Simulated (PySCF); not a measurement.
## HAt: mean field, correlation and small terms against distance

State: ¹Σ⁺, singlet, closed shell. RHF-based CCSD(T) in PySCF 2.14 with H aug-cc-pVTZ, At aug-cc-pVTZ-PP with ECP60 and H aug-cc-pVQZ, At aug-cc-pVQZ-PP with ECP60 (frozen core orbitals: 9; scalar-relativistic core potentials). Correlation energies are extrapolated as n⁻³ (n = 3, 4), Hartree–Fock as (n+1)·exp(−9√n). CV is the change on freezing 4 orbitals instead, in H cc-pVTZ, At cc-pwCVTZ-PP with ECP60. All energies in eV from H + At.

```csv
R (Å),HF/CBS,CCSD corr.,(T),CV,total
1.5061,-1.556,-1.032,-0.0470,-0.1084,-2.744
1.5745,-1.819,-1.055,-0.0502,-0.0856,-3.010
1.6430,-1.938,-1.078,-0.0537,-0.0671,-3.137
1.7114,-1.949,-1.103,-0.0573,-0.0524,-3.161
1.7799,-1.879,-1.129,-0.0613,-0.0408,-3.110
1.8655,-1.709,-1.165,-0.0667,-0.0298,-2.971
1.9510,-1.476,-1.206,-0.0728,-0.0219,-2.776
```

A fit to the total gives Re = 1.6961 Å, De = 3.163 eV, ωe = 2161.3 cm⁻¹, Be = 5.842 cm⁻¹ (masses 1.0078 and 209.9871 u).

Q: At R = 1.7114 Å the CCSD correlation energy is -0.155978 hartree in the smaller basis and -0.171611 in the larger. Extrapolate it.

A: (4³·E4 − 3³·E3)/(4³ − 3³) = -0.18302 hartree; the larger basis holds 93.8 % of it.

The T1 diagnostic is 0.009. The open-shell atoms are computed with UHF. Spin–orbit coupling, excitations beyond (T) and corrections to the Born–Oppenheimer picture are left out, and spin–orbit coupling matters for open p, d or f shells this heavy.
